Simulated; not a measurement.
Reactions of `[OH][GeH2][I]`.

Isolated molecules relaxed with PBE0-D4/def2-TZVP; ΔE leaves out vibrations. CCSD(T)/CBS adds triple-zeta CCSD(T) − MP2 to the extrapolated MP2 energy (def2 sets, frozen cores). This one scheme is used for every species, atoms too. DFT in def2-TZVPP. Open shells (•) are unrestricted, without spin–orbit coupling. Spin–orbit coupling would lower the free atoms: a little for O; clearly for Ge; strongly for I. Elements past krypton have def2 core potentials. For Br, Ge, I, Sn outer-core shells are correlated without core-valence functions, so the limit isn't a true one: a few kJ/mol of doubt a bond, and 10 to 20 or more in all where bonds break to atoms. Scalar relativity is left out up to krypton. Each species was taken in one conformer, which may not be the lowest.

```json
{"reaction": "`[OH][GeH2][I]` + `O[SiH](O)O` → `[OH][GeH2][O][SiH](O)O` + HI", "CCSD(T)/CBS(def2) (eV)": "0.26"}
{"reaction": "`[OH][GeH2][I]` + `CC(F)(S)S` → `[F][GeH2][I]` + `CC(O)(S)S`", "CCSD(T)/CBS(def2) (eV)": "-0.35"}
{"reaction": "`[OH][GeH2][I]` + H₂ → `[GeH3][I]` + H₂O", "CCSD(T)/CBS(def2) (eV)": "0.07"}
{"reaction": "`[OH][GeH2][I]` → Ge• + 3 H• + I• + O•", "CCSD(T)/CBS(def2) (eV)": "17.86"}
{"reaction": "`[OH][GeH2][I]` → `[OH][GeH2]`• + I•", "CCSD(T)/CBS(def2) (eV)": "3.49"}
{"reaction": "`[OH][GeH2][I]` + `C=C(Br)BC` → `[OH][GeH2][Br]` + `C=C(I)BC`", "CCSD(T)/CBS(def2) (eV)": "?"}
{"reaction": "`[OH][GeH2][I]` + `C[O][Sn][NH2]` → `C[O][GeH2][I]` + `[NH2][Sn][OH]`", "CCSD(T)/CBS(def2) (eV)": "?"}
{"reaction": "`[OH][GeH2][I]` + `C=C[SiH2]N[SiH2]O` → `O[SiH2][NH][GeH2][OH]` + `C=C[SiH2]I`", "CCSD(T)/CBS(def2) (eV)": "?"}
{"reaction": "`[OH][GeH2][I]` + `F[CH2][GeH3]` → `[OH][GeH2][GeH3]` + `FCI`", "CCSD(T)/CBS(def2) (eV)": "0.85"}
{"reaction": "`[OH][GeH2][I]` + H₂ → `[OH][GeH3]` + HI", "CCSD(T)/CBS(def2) (eV)": "0.78"}
```

Q: Fill in the missing values. (Estimate.)

A: Computed: `[OH][GeH2][I]` + `C=C(Br)BC` → `[OH][GeH2][Br]` + `C=C(I)BC`: -0.10 eV; `[OH][GeH2][I]` + `C[O][Sn][NH2]` → `C[O][GeH2][I]` + `[NH2][Sn][OH]`: +0.08 eV; `[OH][GeH2][I]` + `C=C[SiH2]N[SiH2]O` → `O[SiH2][NH][GeH2][OH]` + `C=C[SiH2]I`: +0.25 eV.

Largest T1 diagnostic: 0.017, for `C[O][Sn][NH2]`.

Wall-clock times of runs on species here (2 to 15 atoms): PBE0-D4/def2-TZVPP single point (24 runs), 0.05 to 9 s each on 2 to 4 threads, plus one NVIDIA H100 GPU for 3 of the runs; CCSD(T)/def2-TZVPP single point (24 runs), 0.1 s to 11 min each on 2 to 4 threads, plus one NVIDIA H100 GPU for 4 of the runs; PBE0-D4/def2-TZVP relaxation (24 runs), 0.15 to 74 s each on 2 to 4 threads, plus one NVIDIA H100 GPU for 3 of the runs; PBE0-D4/def2-TZVP vibrational analysis (18 runs), 0.15 s to 6.6 min each on 2 to 4 threads. They ran on various AMD EPYC, Arm Neoverse and Intel Xeon processors (where recorded). Some hosts and some GPUs were shared, so the times are rough. The program was a development build.
